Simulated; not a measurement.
Born–Oppenheimer molecular dynamics of C₃H₁₁NOSi (17 atoms, charge 0, multiplicity 1). It starts at the highest image of a converged band. Of that band: Neighbouring images differ by up to 2.8 eV, so the band resolves the path poorly. A vibrational analysis at the climbing image gives one clearly imaginary mode, 1410i cm⁻¹: a first-order saddle point.

Level of theory: RKS PBE0-D4/STO-3G.

```json
{
 "ensemble": "NVE (velocity Verlet)",
 "time step": "0.5 fs",
 "steps asked": "151",
 "starting velocities drawn for": "300 K",
 "seed": "11930"
}
```

First frame:

```xyz
17
Properties=species:S:1:pos:R:3
C 0.379 -2.376 -0.649
C 1.228 -1.105 -0.432
Si 0.496 0.069 0.873
O 1.360 1.668 0.593
C -1.189 0.666 0.160
N -1.164 2.176 0.311
H 0.306 -2.967 0.273
H 0.816 -3.021 -1.424
H -0.643 -2.124 -0.965
H 1.321 -0.566 -1.386
H 2.244 -1.403 -0.141
H 1.093 1.066 1.864
H 0.494 2.240 0.443
H -1.244 0.452 -0.917
H -2.082 0.222 0.627
H -1.799 2.598 -0.413
H -1.634 2.405 1.223
```

(1) How far do the bonds stretch over the last three quarters of this one trajectory? (Pairs bonded in most of those frames.)

Answers

(1) 
```csv
bond,mean (Å),spread (Å),shortest,longest
C1–C2,1.552,0.011,1.53,1.57
C1–H7,1.102,0.017,1.08,1.13
C1–H8,1.102,0.015,1.08,1.13
C1–H9,1.100,0.013,1.08,1.12
C2–Si3,1.952,0.029,1.91,2.00
C2–H10,1.103,0.009,1.09,1.13
C2–H11,1.101,0.012,1.08,1.12
Si3–O4,1.912,0.148,1.66,2.09
Si3–C5,2.020,0.027,1.98,2.06
O4–H12,1.009,0.056,0.92,1.11
O4–H13,1.079,0.024,1.02,1.12
C5–N6,1.542,0.035,1.49,1.60
C5–H14,1.105,0.027,1.06,1.15
C5–H15,1.105,0.017,1.07,1.14
N6–H16,1.051,0.018,1.02,1.08
N6–H17,1.051,0.015,1.02,1.08
```

Mean temperature of the second half: 586 K. The conserved energy stayed within 0.31 meV per atom of its start (net change 0.14 meV per atom), so the integration is sound. The system heated up, since it started high on the potential surface and ran downhill. A run of 0.075 ps of so small a system gives no equilibrium averages. The orbitals stay closed-shell, which can raise the energy where a bond breaks towards radicals; this wasn't checked here. Limits of this set-up: minimal basis.

Time of the run: 8.3 min on 1 thread of Intel(R) Xeon(R) Platinum 8375C CPU @ 2.90GHz (Ice Lake) (shared host), peak memory 0.14 GiB.
